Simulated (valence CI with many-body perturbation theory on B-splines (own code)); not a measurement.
# Energy levels of Mt XXXVIII

Calculated by configuration interaction combined with many-body perturbation theory (CI+MBPT): four valence electrons over a frozen Dirac-Fock core [Xe] 4f14, radial functions for each j: 7 s, 7 p, 8 d, 6 f, 4 g, 1 h, with the one-electron correlation potential Σ1 (screened to all orders), the two-electron term Σ2, the three-electron term Σ3, Breit, model QED; selected single and double excitations, second order for the rest, scaled by the run's own slope (own B-spline code, finite nucleus).

The last digits are not significant, and no measured levels were compared; by estimate large intervals hold to a few tenths of a per cent, small ones and those within an open d or f shell to about a per cent. Excitations out of the core, of the other parity, are not computed and may begin above about 123 eV (a cautious bound); beyond it only levels of the ground parity were kept, without lifetimes.

Levels 1 to 34 of 34, with energies above the lowest level, (5d3/2^4) J=0. "Leading %" is the weight of the configuration and term that name the level; weights of strongly mixed levels are sums over their largest components and can fall short. In the jj column 3d3/2^4 stands for four electrons in 3d with j = 3/2. Lifetimes count E1, E2, E3, M1 and M2 decay at the calculated energies, and are blank where another channel may lead or the interval is too uncertain; long ones can be off by a factor of two.

```csv
No.,Configuration,Term,J,E (cm⁻¹),Leading %,g,Lifetime,Leading jj
1,5d4,3P,0,0,61,,,5d3/2^4 (99 %)
2,5d4,5D,1,248310,54,1.497,2.77 μs,5d3/2^3 5d5/2 (99 %)
3,5d4,3F,4,281060,27,1.058,,5d3/2^3 5d5/2 (99 %)
4,5d4,5D,2,287750,26,1.182,481 μs,5d3/2^3 5d5/2 (98 %)
5,5d4,3F,3,295150,31,1.101,42.7 ms,5d3/2^3 5d5/2 (98 %)
6,5d4,5D,2,518190,59,1.337,1.66 μs,5d3/2^2 5d5/2^2 (98 %)
7,5d4,5D,0,519350,67,,1.25 μs,5d3/2^2 5d5/2^2 (99 %)
8,5d4,3H,4,528950,40,1.140,2.75 μs,5d3/2^2 5d5/2^2 (99 %)
9,5d4,5D,3,531460,48,1.197,2.77 μs,5d3/2^2 5d5/2^2 (98 %)
10,5d4,3H,5,543250,66,1.087,5.65 μs,5d3/2^2 5d5/2^2 (100 %)
11,5d4,1I,6,553130,56,1.070,3.20 ms,5d3/2^2 5d5/2^2 (100 %)
12,5d4,3D,1,553590,45,1.040,3.04 μs,5d3/2^2 5d5/2^2 (98 %)
13,5d4,3F,3,560650,45,1.050,4.39 μs,5d3/2^2 5d5/2^2 (99 %)
14,5d4,3G,4,565320,51,1.036,13.6 μs,5d3/2^2 5d5/2^2 (99 %)
15,5d4,3F,2,567580,34,1.070,8.96 μs,5d3/2^2 5d5/2^2 (99 %)
16,5d4,3F,2,598460,54,0.967,2.61 μs,5d3/2^2 5d5/2^2 (99 %)
17,5d4,3F,4,610230,64,1.176,9.52 μs,5d3/2^2 5d5/2^2 (99 %)
18,5d4,1D,2,641430,51,1.088,42.4 μs,5d3/2^2 5d5/2^2 (98 %)
19,5d4,1S,0,683310,55,,9.87 μs,5d3/2^2 5d5/2^2 (96 %)
20,5d4,5D,4,800190,43,1.185,1.38 μs,5d3/2 5d5/2^3 (99 %)
21,5d4,3F,3,801990,39,1.233,1.24 μs,5d3/2 5d5/2^3 (99 %)
22,5d4,3D,1,814180,44,1.060,1.03 μs,5d3/2 5d5/2^3 (99 %)
23,5d4,3G,5,820790,66,1.139,2.46 μs,5d3/2 5d5/2^3 (100 %)
24,5d4,3H,6,823790,56,1.089,2.98 μs,5d3/2 5d5/2^3 (100 %)
25,5d4,3F,2,838010,45,1.058,1.62 μs,5d3/2 5d5/2^3 (98 %)
26,5d4,3D,3,843570,36,1.088,2.13 μs,5d3/2 5d5/2^3 (99 %)
27,5d4,1S,0,860070,66,,2.71 μs,5d3/2 5d5/2^3 (95 %)
28,5d4,3P,1,876560,86,1.390,1.80 μs,5d3/2 5d5/2^3 (99 %)
29,5d4,3F,3,878590,62,1.060,2.47 μs,5d3/2 5d5/2^3 (100 %)
30,5d4,1G,4,881420,61,1.055,2.38 μs,5d3/2 5d5/2^3 (99 %)
31,5d4,1D,2,887480,53,1.122,2.52 μs,5d3/2 5d5/2^3 (96 %)
32,5d4,3F,4,1097600,45,1.176,,5d5/2^4 (99 %)
33,5d4,1D,2,1118700,29,1.147,,5d5/2^4 (98 %)
34,5d4,3P,0,1176700,58,,,5d5/2^4 (97 %)
```

The ionisation energy to 5d3 2D_3/2 of the next ion comes out as 1312.6 eV (NIST: 1311 ± 4 eV (theoretical)). All 34 levels together are meant to be complete up to 994660 cm⁻¹.

Time and hardware: the calculation behind this took 1.7 min of wall time on one thread of Intel Xeon at 2.3 GHz. The host was shared with other jobs, which can slow a run.
